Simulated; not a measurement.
Input (r2SCAN/def2-TZVP):

Input:
```yaml
crystal:
  periodic: [false, false, false]
  atoms:
    - {symbol: P, position_ang: [1.05371992, -0.04559710, 0.53336622]}
    - {symbol: P, position_ang: [-0.95159722, 0.07206098, -0.38132630]}
    - {symbol: H, position_ang: [1.62055299, 0.60298414, -0.59471627]}
    - {symbol: H, position_ang: [1.23148554, -1.35161609, 0.00682918]}
    - {symbol: H, position_ang: [-1.85932400, -0.71480818, 0.33747934]}
    - {symbol: H, position_ang: [-1.44211500, 1.38116975, -0.30757635]}
    - {symbol: H, position_ang: [-1.08243994, -0.31468783, -1.72261470]}
basis:
  gaussian:
    orbitals: def2-TZVP
hamiltonian:
  xc: {name: r2SCAN}
total_charge: 1
relax: {f_tol: 0.003, max_steps: 100}
```

End of the output:

```
760 factors; their error is unknown
mean field: 0.26 GiB planned
mean field -18650.33489580 eV, -685.3871657697 hartree, gradient 1.3e-5 eV, S^2 0.000000; 0 other end points of the search recorded, 0 dependent functions left out
the calculation of the forces begins
reference -18650.33490640 eV, -685.3871661590 hartree; 17, 17 occupied and 87, 87 virtual orbitals, 760 factors
relax step   5: F+E_penalty+E_count = -18650.33489580 eV  Δ(F+E_penalty+E_count) = -2.136e-7 eV  max|allowed force component| = 8.986e-3 eV/Å  Δτ_max = 0.0022 Å  (22 SCF iters, accepted)
these checks for a lower state are left out or cut short: starts, cluster_reference, orbital_swaps, neighbouring_geometries, increment
integrals: 0.03 GiB planned
760 factors; their error is unknown
mean field: 0.26 GiB planned
mean field -18650.33490282 eV, -685.3871660276 hartree, gradient 3.9e-5 eV, S^2 0.000000; 0 other end points of the search recorded, 0 dependent functions left out
the calculation of the forces begins
reference -18650.33491341 eV, -685.3871664169 hartree; 17, 17 occupied and 87, 87 virtual orbitals, 760 factors
relax step   6: F+E_penalty+E_count = -18650.33490282 eV  Δ(F+E_penalty+E_count) = -7.017e-6 eV  max|allowed force component| = 5.726e-4 eV/Å  Δτ_max = 0.0006 Å  (20 SCF iters, accepted)
integrals: 0.03 GiB planned
760 factors; their error is unknown
mean field: 0.26 GiB planned
mean field evaluation 64: about -18650.3349 eV, gradient 8.6e-5 eV
mean field -18650.33490282 eV, -685.3871660276 hartree, gradient 3.9e-5 eV, S^2 0.000000; 1 other end points of the search recorded, 0 dependent functions left out
the calculation of the forces begins
reference -18650.33491341 eV, -685.3871664169 hartree; 17, 17 occupied and 87, 87 virtual orbitals, 760 factors
Total energy: -18650.33491341 eV, -685.3871664169 hartree
Atom 0 at     1.043177    -0.042637     0.536164 Å, force    -0.000291     0.000173     0.000374 eV/Å
Atom 1 at    -0.939810     0.070511    -0.378740 Å, force    -0.000043     0.000065     0.000183 eV/Å
Atom 2 at     1.607624     0.602409    -0.598598 Å, force     0.000194     0.000443    -0.000307 eV/Å
Atom 3 at     1.219242    -1.348746     0.001888 Å, force    -0.000008    -0.000573     0.000006 eV/Å
Atom 4 at    -1.851806    -0.716555     0.339704 Å, force     0.000068    -0.000535     0.000100 eV/Å
Atom 5 at    -1.434269     1.381071    -0.305859 Å, force     0.000262     0.000439    -0.000199 eV/Å
Atom 6 at    -1.073875    -0.316547    -1.723117 Å, force    -0.000182    -0.000012    -0.000157 eV/Å
Dipole moment:    -0.367949    -0.021362    -0.307393 e Å
```
